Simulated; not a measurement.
Gas-phase electronic energies from the program, PBE0-D4/def2-TZVP geometries. CCSD(T)/CBS adds triple-zeta CCSD(T) − MP2 to the extrapolated MP2 energy (def2 sets, frozen cores). DFT in def2-TZVPP. B3LYP here is the variant with VWN-RPA as its local correlation; programs differ in this. HSE06 is defined as in plane-wave codes. For Br outer-core shells are correlated without core-valence functions, which leaves a few kJ/mol of doubt a bond. Scalar relativity is left out up to krypton. One conformer a species, not always the lowest.

Reaction (cleavage of the Si–Zn bond): `FC[SiH2][ZnH]` + HBr → `FC[SiH2]Br` + `[ZnH2]`

```json
{"level": "PBE-D4", "ΔE (kcal/mol)": "-14.5", "difference from CCSD(T)/CBS": "2.8"}
{"level": "B3LYP-D4", "ΔE (kcal/mol)": "-16.7", "difference from CCSD(T)/CBS": "0.6"}
{"level": "HSE06-D4", "ΔE (kcal/mol)": "-15.8", "difference from CCSD(T)/CBS": "1.5"}
{"level": "B2PLYP", "ΔE (kcal/mol)": "-17.3", "difference from CCSD(T)/CBS": "0.0"}
{"level": "B3LYP", "ΔE (kcal/mol)": "-16.2", "difference from CCSD(T)/CBS": "1.1"}
{"level": "r2SCAN0", "ΔE (kcal/mol)": "-17.7", "difference from CCSD(T)/CBS": "-0.4"}
{"level": "CAM-B3LYP", "ΔE (kcal/mol)": "-17.2", "difference from CCSD(T)/CBS": "0.1"}
{"level": "HF/def2-TZVPP", "ΔE (kcal/mol)": "-20.5", "difference from CCSD(T)/CBS": "-3.2"}
{"level": "MP2/def2-QZVPP", "ΔE (kcal/mol)": "-19.2", "difference from CCSD(T)/CBS": "-1.9"}
{"level": "CCSD/CBS(def2)", "ΔE (kcal/mol)": "-17.6", "difference from CCSD(T)/CBS": "-0.3"}
{"level": "CCSD(T)/CBS", "ΔE (kcal/mol)": "-17.3", "difference from CCSD(T)/CBS": "0"}
```

Question: What do rigid-rotor, harmonic-oscillator terms from PBE0-D4/def2-TZVP frequencies (298.15 K, 1 bar) make of the CCSD(T)/CBS value? (Best estimate.)

Answer: Computed: ΔZPE = +0.5 kcal/mol, ΔH = -17.2 kcal/mol, ΔS = -13 J/(mol·K), ΔG = -16.3 kcal/mol. Modes under 50 cm⁻¹ make the entropy rough.

Largest T1 diagnostic among the species: 0.016.

Leaving LDA and LC-ωPBE aside and taking each functional with its dispersion term where it has one, the values, not all of them listed here, spread over 3.8 kcal/mol, from BHLYP-D4 to PBE-D4. In def2-TZVPP, CCSD(T) changes the Hartree–Fock value by +3.7 kcal/mol (the triples alone add +0.3 kcal/mol) and MP2 changes it by +1.6 kcal/mol. From BLYP to BHLYP (50 % exact exchange), in def2-TZVPP and without D4, ΔE moves by −2.9 kcal/mol.

CCSD(T)/CBS has its own doubt, a few kJ/mol and more with outer-core shells, so smaller differences from it don't rank the levels.

Wall times of runs on species here (2 to 9 atoms): PBE-D4/def2-TZVPP single point (4 runs), 0.55 to 2 s each on 2 to 4 threads; BHLYP-D4/def2-TZVPP single point (4 runs), 0.4 to 2.7 s each on 2 to 4 threads; B3LYP-D4/def2-TZVPP single point (4 runs), 0.55 to 3.8 s each on 2 to 4 threads; CCSD(T)/def2-QZVPP single point, 6.5 s on 2 threads; MP2/def2-QZVPP single point, 15 s on 4 threads; PBE0-D4/def2-TZVP vibrational analysis (4 runs), 3.5 to 93 s each on 2 to 4 threads. They ran on various AMD EPYC and Arm Neoverse processors (where recorded). Some hosts were shared with other jobs. The program was a development build.
